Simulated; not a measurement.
Consider the ligand exchange at the Si–C bond: `C[Si]SC` + `O[SiH3]` → `CS[Si]O[SiH3]` + CH₄.

Gas-phase electronic energies from the program, PBE0-D4/def2-TZVP geometries. CCSD(T)/CBS is the MP2 limit (def2-TZVPP, def2-QZVPP) plus CCSD(T) − MP2 in def2-TZVPP, frozen cores. This one scheme is used for every species. Functionals use def2-TZVPP. B3LYP here is the variant with VWN-RPA as its local correlation; programs differ in this. One conformer a species, not always the lowest.

`C[Si]SC`:

```xyz
10

C     1.019    1.210    1.635
Si   -0.562    0.510    0.843
S     0.386   -0.484   -0.757
C    -0.993   -1.230   -1.665
H     1.964    0.933    1.165
H     1.044    0.905    2.687
H     0.938    2.304    1.643
H    -0.857   -2.311   -1.693
H    -1.000   -0.842   -2.683
H    -1.940   -0.994   -1.177
```

`O[SiH3]`:

```xyz
6

O     0.213   -0.287   -1.231
Si   -0.180   -0.038    0.350
H     0.908    0.251   -1.609
H     0.979   -0.287    1.250
H    -1.268   -0.994    0.654
H    -0.651    1.355    0.586
```

`CS[Si]O[SiH3]`:

```xyz
11

C    -0.246    1.045   -1.961
S     0.173    2.383   -0.814
Si    0.447    1.544    1.135
O     0.165   -0.062    0.857
Si    0.123   -1.495    1.667
H    -0.258    0.091   -1.438
H     0.498    1.023   -2.756
H    -1.227    1.246   -2.388
H    -1.240   -2.067    1.548
H     0.458   -1.291    3.100
H     1.108   -2.417    1.049
```

CH₄:

Cartesian coordinates in Å:
```
C 0.000 0.000 0.000
H 0.560 0.118 -0.927
H 0.036 -1.042 0.316
H -1.037 0.295 -0.161
H 0.441 0.630 0.773
```

| level | ΔE (kJ/mol) | difference from CCSD(T)/CBS |
| --- | --- | --- |
| r2SCAN-D4 | -142.6 | -1.6 |
| ωB97X-V | -142.8 | -1.8 |
| ωB97M-V | -143.8 | -2.8 |
| PBE | -131.2 | 9.8 |
| PBE0 | -132.2 | 8.8 |
| B3LYP | -145.7 | -4.7 |
| HF/def2-TZVPP | -152.8 | -11.8 |
| CCSD/def2-TZVPP | -143.6 | -2.6 |
| SCS-MP2/def2-QZVPP | -145.9 | -4.9 |
| CCSD/CBS(def2) | -141.6 | -0.6 |
| CCSD(T)/CBS | -141.0 | 0 |

Largest T1 diagnostic among the species: 0.014.

The D4 term adds −5.2 kJ/mol with B3LYP and −3.3 kJ/mol with PBE0; it sums over pairs of atoms, weighted by their polarisabilities, and B3LYP, whose exchange is more repulsive, gets the larger term. In def2-TZVPP, CCSD(T) changes the Hartree–Fock value by +9.7 kJ/mol (the triples alone add +0.6 kJ/mol) and MP2 changes it by +8.6 kJ/mol.

CCSD(T)/CBS has its own doubt, a few kJ/mol and more with outer-core shells, so smaller differences from it don't rank the levels.

Wall-clock times of runs on species here (5 to 11 atoms): PBE0-D4/def2-TZVPP single point (4 runs), 0.25 to 3.9 s each on 2 to 4 threads; B97M-V/def2-TZVPP single point (3 runs), 1 to 6 s each on 2 to 4 threads; wB97M-V/def2-TZVPP single point (4 runs), 0.9 to 11 s each on 2 to 4 threads; CCSD(T)/def2-TZVPP single point (4 runs), 0.55 s to 1.7 min each on 2 to 4 threads, plus one NVIDIA H100 GPU for one of the runs; CCSD(T)/def2-QZVPP single point (2 runs), 4.8 to 21 s each on 2 threads, plus one NVIDIA H100 GPU for one of the runs; PBE0-D4/def2-TZVP relaxation (4 runs), 0.85 to 87 s each on 2 to 4 threads, plus one NVIDIA H100 GPU for one of the runs. They ran on AMD EPYC 7R13 or Intel Xeon Platinum 8488C (where recorded). Some hosts and some GPUs were shared, and the program was a development build.
